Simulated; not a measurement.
Consider the substitution at a C–C bond: `CC[Se][SiH3]` + `C=C(N)I` → `C=C(I)NC` + `C[Se][SiH3]`.

Isolated molecules relaxed with PBE0-D4/def2-TZVP; ΔE leaves out vibrations. CCSD(T)/CBS adds triple-zeta CCSD(T) − MP2 to the extrapolated MP2 energy (def2 sets, frozen cores). DFT in def2-TZVPP. B3LYP here is the variant with VWN-RPA as its local correlation; programs differ in this. Elements past krypton have def2 core potentials. For I, Se outer-core shells are correlated without core-valence functions, which leaves a few kJ/mol of doubt a bond. Scalar relativity is left out up to krypton. One conformer a species, not always the lowest.

`CC[Se][SiH3]`:

Cartesian coordinates in Å:
```
C 1.888 0.513 0.939
C 0.651 0.419 0.072
Se -0.479 -1.075 0.686
Si -2.134 -0.799 -0.836
H 1.627 0.691 1.984
H 2.519 1.340 0.604
H 2.479 -0.404 0.889
H 0.910 0.232 -0.970
H 0.056 1.330 0.129
H -3.144 -1.850 -0.560
H -2.755 0.547 -0.713
H -1.618 -0.944 -2.223
```

`C=C(N)I`:

Z-matrix (Å, degrees):
```
C
C 1 1.329
H 1 1.078 2 121.9
H 1 1.086 2 119.8 3 -179.0
N 2 1.377 1 127.2 3 173.5
I 2 2.098 1 120.0 3 -2.2
H 5 1.007 2 116.0 1 147.9
H 5 1.010 2 114.3 1 13.5
```

`C=C(I)NC`:

```xyz
11

C     1.313    0.260   -0.882
C     0.595   -0.723   -0.338
I     1.248   -2.711   -0.510
N    -0.606   -0.619    0.308
C    -1.126    0.689    0.612
H     0.999    1.292   -0.781
H     2.212    0.054   -1.442
H    -0.803   -1.344    0.976
H    -2.067    0.576    1.150
H    -1.327    1.235   -0.313
H    -0.438    1.291    1.221
```

`C[Se][SiH3]`:

Z-matrix (Å, degrees):
```
C
Se 1 1.958
H 1 1.088 2 106.4
H 1 1.088 2 110.3 3 118.7
H 1 1.088 2 110.3 3 -118.7
Si 2 2.266 1 96.6 3 179.7
H 6 1.484 2 106.4 1 179.9
H 6 1.487 2 111.1 1 60.1
H 6 1.487 2 111.1 1 -60.3
```

```
             level  ΔE (eV)
          B3LYP-D4     0.20
SCS-MP2/def2-QZVPP     0.24
```

Problem. What does CCSD(T)/CBS give? (An estimate is asked.)

Solution. Computed: +0.24 eV. The listed levels differ from it by -0.04, 0.00 eV.

Largest T1 diagnostic among the species: 0.010.

CCSD(T)/CBS has its own doubt, a few kJ/mol and more with outer-core shells, so smaller differences from it don't rank the levels.

Wall-clock times of runs on species here (8 to 12 atoms): PBE0-D4/def2-TZVPP single point (4 runs), 2.8 to 7 s each; B3LYP-D4/def2-TZVPP single point (4 runs), 4.1 to 10 s each; PBE0-D4/def2-TZVP relaxation (4 runs), 26 to 41 s each; MP2/def2-QZVPP single point (4 runs), 17 to 42 s each; CCSD(T)/def2-TZVPP single point (4 runs), 2 to 3.9 min each; PBE0-D4/def2-TZVP vibrational analysis (3 runs), 1.9 to 4 min each. They ran on 2 to 4 threads of various Arm Neoverse and Intel Xeon processors (where recorded). Some hosts were shared with other jobs. The program was a development build.
